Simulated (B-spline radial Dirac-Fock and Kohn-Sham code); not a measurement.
Width and fluorescence yield of the N4 (4d3/2) hole, Ta to Th

These are calculated numbers from a radial finite-basis atomic code; the model is a relativistic independent-particle model: LDA orbitals of the hole state, radiative multipoles to third order, Auger rates from the Coulomb interaction with a continuum orbital, Dirac-Fock energies. Free neutral atoms. Recommended widths: Campbell and Papp (2001); yields: xraylib tables.

| Z | element | Γ (eV) | recommended Γ | ω | Coster-Kronig yield |
| --- | --- | --- | --- | --- | --- |
| 73 | Ta | 7.14 | 4.00 | 0.000176 | 0.985 |
| 74 | W | 7.29 | 4.10 | 0.000185 | 0.983 |
| 75 | Re | 7.42 | 4.10 | 0.000194 | 0.980 |
| 76 | Os | 7.52 | 4.10 | 0.000204 | 0.976 |
| 78 | Pt | ? | ? | ? | ? |
| 79 | Au | 7.78 | 4.10 | 0.000236 | 0.962 |
| 80 | Hg | 7.73 | 4.00 | 0.000252 | 0.958 |
| 81 | Tl | 7.62 | 3.90 | 0.000271 | 0.954 |
| 82 | Pb | 7.50 | 3.80 | 0.000292 | 0.949 |
| 83 | Bi | 7.35 | 3.80 | 0.000317 | 0.944 |
| 84 | Po | 7.15 | 3.90 | 0.000345 | 0.939 |
| 85 | At | 6.92 | 3.90 | 0.000379 | 0.933 |
| 86 | Rn | 6.65 | 4.00 | 0.000419 | 0.927 |
| 87 | Fr | 6.39 | 4.10 | 0.000463 | 0.920 |
| 88 | Ra | 6.18 | 4.15 | 0.000507 | 0.913 |
| 89 | Ac | 6.15 | 4.20 | 0.000540 | 0.908 |
| 90 | Th | 6.06 | 4.30 | 0.000580 | 0.902 |

Q: What does the model give for Pt?

A: Γ = 7.75 eV, ω = 0.000223, Coster-Kronig yield 0.967; the recommended width is 4.10 eV.
